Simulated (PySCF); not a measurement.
C6H7GeN.
Bonds: C1–C2 (triple), C2–Ge3, Ge3–N4, N4–C5 (aromatic), C5–C6 (aromatic), C6–C7 (aromatic), C7–C8 (aromatic), N4–C8 (aromatic). Hydrogens: H9 on C1; H10, H11 on Ge3; H12 on C5; H13 on C6; H14 on C7; H15 on C8.

Computed with PySCF at PBE0/pcSseg-1 and CAM-B3LYP/def2-SVPD, non-relativistic, on one gas-phase PBE0-D3(BJ)/def2-SVP geometry that isn't relaxed in the solvent. The solvent is an IEF-PCM continuum (cavity from Bondi-type radii × 1.2). The model holds no explicit solvent molecules, cavitation or dispersion. Spin–orbit coupling is left out although an atom past zinc is present.

Gas phase at PBE0/pcSseg-1: HOMO -6.09 eV, LUMO -0.50 eV, dipole 2.11 D.

What does the continuum do to the energy, the frontier levels and the dipole at PBE0/pcSseg-1 in chloroform?

| solvent | ε | E(solvent) − E(gas) (kcal/mol) | polarisation term (kcal/mol) | distortion of the solute (kcal/mol) | HOMO (eV) | LUMO (eV) | dipole (D) |
| --- | --- | --- | --- | --- | --- | --- | --- |
| chloroform | 4.711 | -4.26 | -4.65 | 0.39 | -6.25 | -0.39 | 2.58 |

The polarisation term is half the interaction of the solute with the surface charges that it induces; the rest is the cost of distorting the solute's density. The sum is the electrostatic part of solvation alone.

Which radius a makes the point-dipole formula ΔE = −[(ε − 1)/(2ε + 1)]·μ²/a³ give the value in chloroform, with the gas-phase dipole?

μ = 0.831 au and |ΔE| = 0.00679 Eh give a = 1.75 Å; the farthest nucleus lies 4.61 Å from the centroid of the nuclei, so such a sphere wouldn't even hold the nuclei. The formula assumes a rigid point dipole at the centre of a sphere.

Which IAO charges (PBE0/pcSseg-1) respond most in chloroform (means over atoms taken as equivalent)?

```tsv
atoms	environment	gas (e)	solvent (e)	change
C6/C7	aromatic CH carbon	-0.217	-0.232	-0.015
H9	alkyne hydrogen	+0.207	+0.222	+0.015
C2	alkyne carbon	-0.314	-0.326	-0.012
H12/H15	aromatic hydrogen	+0.151	+0.161	+0.010
H10/H11	Ge–H hydrogen	-0.077	-0.069	+0.008
C1	terminal alkyne carbon	-0.172	-0.177	-0.005
```

Which Mayer bond orders change most in chloroform?

```csv
bond,length (Å),gas,solvent,change
C1–C2,1.216,2.690,2.669,-0.021
Ge3–N4,1.858,0.705,0.686,-0.019
C6–C7,1.423,1.341,1.333,-0.008
N4–C5,1.378,1.118,1.125,+0.007
C8–N4,1.376,1.112,1.118,+0.006
C2–Ge3,1.895,0.807,0.802,-0.005
C5–C6,1.376,1.533,1.528,-0.005
C7–C8,1.376,1.535,1.530,-0.005
```

How do the nuclear quadrupole coupling constants eQVzz/h respond in chloroform?

| nucleus | Q (barn) | gas (MHz) | solvent (MHz) | η gas | η solvent |
| --- | --- | --- | --- | --- | --- |
| 73Ge at Ge3 | -0.196 | -50.46 | -54.90 | 0.85 | 0.87 |
| 14N at N4 | 0.02044 | -2.38 | -2.26 | 0.26 | 0.34 |

Gas phase at CAM-B3LYP/def2-SVPD: HOMO -7.38 eV, LUMO 0.48 eV, dipole 2.08 D.

What does the continuum do to the energy, the frontier levels and the dipole at CAM-B3LYP/def2-SVPD in chloroform?

```tsv
solvent	ε	E(solvent) − E(gas) (kcal/mol)	polarisation term (kcal/mol)	distortion of the solute (kcal/mol)	HOMO (eV)	LUMO (eV)	dipole (D)
chloroform	4.711	-3.75	-4.13	0.38	-7.49	0.62	2.55
```

How does the static polarisability (CAM-B3LYP/def2-SVPD, frozen core, with the continuum's full static response) change?

| medium | isotropic (au) | principal values (au) | ⟨r²⟩ of the electrons (bohr²) |
| --- | --- | --- | --- |
| gas | 101.4 | 75.9, 101.7, 126.7 | 1448.0 |
| chloroform | 125.8 | 95.6, 128.9, 153.0 | 1447.3 |

The isotropic value in chloroform is 1.24 times the gas-phase one; no cavity-field correction is applied. ⟨r²⟩ is taken about the centre of nuclear charge.

Conformer computed: `[CH:1]#[C:2][GeH2:3][n:4]1[cH:5][cH:6][cH:7][cH:8]1`: C2–Ge3–N4–C5 138°.

Wall-clock times with 15 atoms in the input: PBE0/pcSseg-1 NMR shielding (2 runs), 29 to 31 s each; TDDFT CAM-B3LYP/def2-SVPD (2 runs), 58 s to 3.3 min each. They ran on one thread of Arm Neoverse V2. The times give a sense of scale, and aren't a controlled comparison. The hosts were shared, so the times are rough.
